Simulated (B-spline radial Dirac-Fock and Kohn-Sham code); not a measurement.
## Two-hole binding energies of Es³⁺

System: the Es³⁺ ion in the configuration [Rn] 5f10, inside a Watson sphere of charge -3 and radius 1.6 Å (a model of the Madelung potential; inside it an electron's potential energy is raised by 27.0 eV).

Input of the calculation (task.json; shells as n, l, electrons):

```json
{"items": [{
  "Z": 99,
  "q": 3,
  "cfg": [[1, 0, 2], [2, 0, 2], [2, 1, 6], [3, 0, 2], [3, 1, 6], [3, 2, 10], [4, 0, 2], [4, 1, 6], [4, 2, 10], [4, 3, 14], [5, 0, 2], [5, 1, 6], [5, 2, 10], [5, 3, 10], [6, 0, 2], [6, 1, 6]],
  "A": 252,
  "rrms": 5.8505,
  "watson": [-3, 1.6],
  "do": ["binding", "quiet", "double"]
}]}
```

Launch: `python xray_run.py task.json out`

These are calculated numbers from a radial finite-basis atomic code; the model is multi-electron Dirac-Fock with separately optimised hole states, Breit and Lamb-shift corrections added in first order. U is the two-hole binding energy less the two single-hole energies, the effective repulsion of the holes after relaxation. Each two-hole energy is an average over J within one jj subconfiguration.

```
          holes  E(a) (eV)  E(b) (eV)  E(ab) (eV)  U (eV)
   1s⁻¹ 2p1/2⁻¹   138402.9    25874.9    165012.2   734.5
   1s⁻¹ 2p3/2⁻¹   138402.9    20393.4    159288.9   492.6
   1s⁻¹ 3p3/2⁻¹   138402.9     5280.2    143846.4   163.3
   1s⁻¹ 3d3/2⁻¹   138402.9     4629.9    143191.3   158.6
   1s⁻¹ 3d5/2⁻¹   138402.9     4381.5    142930.7   146.3
   2s⁻¹ 2p1/2⁻¹    26802.7    25874.9     53035.7   358.1
        2p3/2⁻²    20393.4    20393.4     41128.4   341.6
2p1/2⁻¹ 3d3/2⁻¹    25874.9     4629.9     30657.9   153.1
2p1/2⁻¹ 3d5/2⁻¹    25874.9     4381.5     30403.8   147.4
   2p3/2⁻¹ 3s⁻¹    20393.4     6999.4     27536.0   143.1
2p3/2⁻¹ 3p1/2⁻¹    20393.4     6577.5     27129.3   158.4
2p3/2⁻¹ 3d3/2⁻¹    20393.4     4629.9           ?       ?
        3p1/2⁻²     6577.5     6577.5     13274.5   119.5
        5d3/2⁻²      157.2      157.2       335.1    20.7
```

Problem. Give the missing two-hole energy and U.

Solution. E(ab) = 25177.8 eV and U = 154.6 eV.
